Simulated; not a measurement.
Se2+, configuration [Ar] 3d10 4s2 4p1 5p1 (not the ground configuration). All-electron calculation, Dirac Kohn-Sham, BLYP, spin-unpolarised, spherical densities, finite nucleus; open shells fill j = l - 1/2 first; Fermi nuclear charge, rms radius 4.14 fm. Program: a radial shooting solver on a logarithmic mesh with Libxc functionals.

Unscreened Slater integrals over Kohn-Sham orbitals (eV). Large and small components are both included. Empty in this configuration: 4p3/2.

F0(5p1/2,5p1/2): 5.3394
F0(5p1/2,4p1/2): 6.7190
G0(5p1/2,4p1/2): 0.44936
F0(5p1/2,4s1/2): 6.8464
G1(5p1/2,4s1/2): 0.70498
F0(5p1/2,3d5/2): 7.3888
G3(5p1/2,3d5/2): 0.22422
F0(5p1/2,4p3/2): 6.7043
G2(5p1/2,4p3/2): 0.59343
F0(4p1/2,4p1/2): 12.955
F0(4p1/2,4s1/2): 13.793
G1(4p1/2,4s1/2): 9.2901
F0(4p1/2,3d5/2): 16.724
G3(4p1/2,3d5/2): 1.2036
F0(4p1/2,4p3/2): 12.858
G2(4p1/2,4p3/2): 6.7975
F0(4s1/2,4s1/2): 14.850
F0(4s1/2,3d5/2): 18.824
G2(4s1/2,3d5/2): 1.7729
F0(4s1/2,4p3/2): 13.672
G1(4s1/2,4p3/2): 9.1309
F0(3d5/2,3d5/2): 39.787
F2(3d5/2,3d5/2): 18.890
F4(3d5/2,3d5/2): 11.850
F0(3d5/2,4p3/2): 16.500
F2(3d5/2,4p3/2): 3.5950
G1(3d5/2,4p3/2): 1.2722
G3(3d5/2,4p3/2): 1.1608
F0(4p3/2,4p3/2): 12.764
F2(4p3/2,4p3/2): 6.7536

Timing: the run behind this took 0.11 s (wall time) on one thread (processor not recorded).
